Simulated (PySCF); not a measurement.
**C3H11NPSi: g tensor and hyperfine couplings**

Compound: C3H11NPSi (doublet state).
Structure used (GFN2-xTB), in Å, numbered top down from 1:
```xyz
17
C3H11NPSi angstrom
C     -2.8204    0.3988   -0.0729
C     -1.4164    0.3414    0.5131
C     -0.5412   -0.6937   -0.1978
N      0.7895   -0.7668    0.3423
Si     2.0256    0.3550   -0.0926
P      3.8359   -0.2984    1.0463
H     -3.4230    1.1355    0.4526
H     -3.3095   -0.5690    0.0127
H     -2.7825    0.6712   -1.1250
H     -1.4715    0.0916    1.5754
H     -0.9317    1.3163    0.4237
H     -0.4539   -0.4295   -1.2533
H     -1.0121   -1.6805   -0.1289
H      0.7923   -1.1196    1.2897
H      2.1803    0.1448   -1.5468
H      3.8339    0.7535    1.9444
H      4.6977    0.3612    0.1937
```

The hyperfine couplings belong to this conformer and change with its torsions.

Identity: `P[SiH]NCCC` [radical].

The calculation used UKS B3LYP, pcH-1 on C H N P Si, non-relativistic, mean-field spin-orbit, GIAO (PySCF 2.14.0). Geometry: GFN2-xTB, one conformer, isolated molecule. Couplings are sensitive to structure, and on GFN2-xTB geometries they can be far from those on DFT ones, by a factor of two or more for some ions and for spin on atoms past the first row. The SCF solution wasn't tested for stability.

```
g1, g2, g3        : 2.00196, 2.00272, 2.00403
g_iso             : 2.00290
Form of g         : rhombic: the two nearest values differ by 37 % of g3 − g1
⟨S²⟩              : 0.7526 (exact 0.7500)
α and β electrons : 33, 32
Basis functions   : 280
```

Isotropic coupling and dipolar principal values T1 to T3, in G (MHz turned into gauss with g_iso; 10 G = 1 mT):

```json
{"atom": "C1", "isotope": "13C", "a_iso": "-0.4", "of which spin–orbit": "0.0", "T1": "-0.1", "T2": "-0.1", "T3": "0.1", "Mulliken spin population": "0.00"}
{"atom": "C2", "isotope": "13C", "a_iso": "0.1", "of which spin–orbit": "0.0", "T1": "-0.8", "T2": "-0.4", "T3": "1.1", "Mulliken spin population": "0.01"}
{"atom": "C3", "isotope": "13C", "a_iso": "-1.7", "of which spin–orbit": "0.0", "T1": "-0.3", "T2": "-0.1", "T3": "0.4", "Mulliken spin population": "-0.01"}
{"atom": "N4", "isotope": "14N", "a_iso": "2.7", "of which spin–orbit": "0.0", "T1": "-3.9", "T2": "-3.8", "T3": "7.7", "Mulliken spin population": "0.17"}
{"atom": "Si5", "isotope": "29Si", "a_iso": "-167.7", "of which spin–orbit": "0.3", "T1": "-45.2", "T2": "22.4", "T3": "22.9", "Mulliken spin population": "0.68"}
{"atom": "P6", "isotope": "31P", "a_iso": "-6.3", "of which spin–orbit": "-0.2", "T1": "-16.6", "T2": "-14.8", "T3": "31.4", "Mulliken spin population": "0.09"}
{"atom": "H7", "isotope": "1H", "a_iso": "0.5", "of which spin–orbit": "0.0", "T1": "-0.2", "T2": "-0.2", "T3": "0.4", "Mulliken spin population": "0.00"}
{"atom": "H8", "isotope": "1H", "a_iso": "0.3", "of which spin–orbit": "0.0", "T1": "-0.2", "T2": "-0.2", "T3": "0.4", "Mulliken spin population": "0.00"}
{"atom": "H9", "isotope": "1H", "a_iso": "0.0", "of which spin–orbit": "0.0", "T1": "-0.2", "T2": "-0.2", "T3": "0.5", "Mulliken spin population": "0.00"}
{"atom": "H10", "isotope": "1H", "a_iso": "-0.2", "of which spin–orbit": "0.0", "T1": "-0.5", "T2": "-0.4", "T3": "0.9", "Mulliken spin population": "0.00"}
{"atom": "H11", "isotope": "1H", "a_iso": "0.1", "of which spin–orbit": "0.0", "T1": "-1.3", "T2": "-0.6", "T3": "1.9", "Mulliken spin population": "0.00"}
{"atom": "H12", "isotope": "1H", "a_iso": "0.5", "of which spin–orbit": "0.0", "T1": "-1.0", "T2": "-0.5", "T3": "1.5", "Mulliken spin population": "0.00"}
{"atom": "H13", "isotope": "1H", "a_iso": "4.9", "of which spin–orbit": "0.0", "T1": "-0.8", "T2": "-0.6", "T3": "1.4", "Mulliken spin population": "0.00"}
{"atom": "H14", "isotope": "1H", "a_iso": "-5.3", "of which spin–orbit": "0.0", "T1": "-4.5", "T2": "-1.2", "T3": "5.7", "Mulliken spin population": "-0.01"}
{"atom": "H15", "isotope": "1H", "a_iso": "42.4", "of which spin–orbit": "0.0", "T1": "-2.3", "T2": "0.0", "T3": "2.2", "Mulliken spin population": "0.05"}
{"atom": "H16", "isotope": "1H", "a_iso": "10.9", "of which spin–orbit": "0.0", "T1": "-1.4", "T2": "-0.4", "T3": "1.7", "Mulliken spin population": "0.01"}
{"atom": "H17", "isotope": "1H", "a_iso": "-1.4", "of which spin–orbit": "0.0", "T1": "-1.3", "T2": "0.0", "T3": "1.3", "Mulliken spin population": "0.00"}
```

The Mulliken spin populations are largest on Si5 (+0.68), N4 (+0.17) and P6 (+0.09). The angles at Si5 add up to 320.5°, so it is pyramidal.

Under fast tumbling the dipolar parts average out, and these isotropic splittings remain: 1 × 1H (H15, I = 1/2, 2 lines) with 4.24 mT, 1 × 31P (P6, I = 1/2, 2 lines) with 0.63 mT, 1 × 1H (H14, I = 1/2, 2 lines) with 0.53 mT, 2 × 1H (H16/H17, I = 1/2, 3 lines) with 0.48 mT, 1 × 14N (N4, I = 1, 3 lines) with 0.27 mT and 2 × 1H (H12/H13, I = 1/2, 3 lines) with 0.27 mT.

Nuclei that the bonding pattern makes equivalent are averaged, as if the motion that swaps them (rotation, inversion, ring flip) were fast. The 1H value of +13.4 MHz is a mean of couplings from -3.8 to 30.6 MHz in this one geometry, not an average over conformers. The 1H value of +7.5 MHz is a mean of couplings from 1.4 to 13.6 MHz in this one geometry, not an average over conformers.

The 29Si coupling of Si5 (-470.1 MHz) shows only in satellite lines or after enrichment, since that isotope makes up about 4.7 % of natural silicon.

The spin density at the nucleus, in bohr⁻³, is negative for P6 (-0.0095), C3 (-0.0042) and H14 (-0.0033), for instance. A restricted open-shell determinant has no negative spin density anywhere; here it arises because α and β orbitals differ (spin polarisation).

Run time: the PySCF run behind this (17 atoms in its input) took 72 s of wall time on one thread of Arm Neoverse V2, with a peak memory of 1 GiB. The host was shared with other jobs.
